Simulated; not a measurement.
The numbers below are computed, except where a source is named.
Species: the niobium ion Nb2+. Configuration: [Kr] 4d2 4f1 (not the ground configuration).

Level of theory: scalar-relativistic Kohn-Sham, AM05, spin-polarised, spherical densities, finite nucleus; open shells are filled with parallel spins first (spin-orbit coupling, left out, can overturn this in heavy ions); Fermi nuclear charge, rms radius 4.324 fm (a radial shooting solver on a logarithmic mesh with Libxc functionals).

Energy parts (hartree):
part                       energy
total                 -3814.36088
kinetic                3926.45009
electron-nucleus      -9158.53066
Hartree                1531.73802
exchange-correlation   -114.01832

Orbitals (lengths in bohr, moments of r in powers of bohr; r(90%) holds 90 % of the orbital's charge):
orbital  occ.  eigenvalue (hartree)  r(90%)
1s up       1             -691.1991  0.0647
1s down     1             -691.1994  0.0647
2s up       1             -97.51739   0.244
2s down     1             -97.50904   0.244
2p up       3             -87.21638   0.225
2p down     3             -87.21011   0.225
3s up       1             -17.02967   0.656
3s down     1             -17.02445   0.656
3p up       3             -13.66393   0.675
3p down     3             -13.65810   0.675
3d up       5              -8.15391   0.694
3d down     5              -8.14540   0.694
4s up       1              -3.06620    1.67
4s down     1              -3.01799    1.66
4p up       3              -2.17756    1.88
4p down     3              -2.12316    1.87
4d up       2              -0.93565    2.67
4d down     0              -0.87131    2.69
4f up       1              -0.24125    7.67

The highest occupied level is 4f up at -6.565 eV. The configuration is held as typed, so some empty levels lie below it. Summed over all electrons, <r^2> = 55.35 bohr^2, which gives a Langevin (diamagnetic) susceptibility term of -43.8 x 10^-6 cm^3/mol. The electron density at the nucleus is 8.378e+04 e/bohr^3 (large components only). Spin moment in Bohr magnetons: 3.

Timing: the run behind this took 5.5 s of wall time on one thread (processor not recorded).
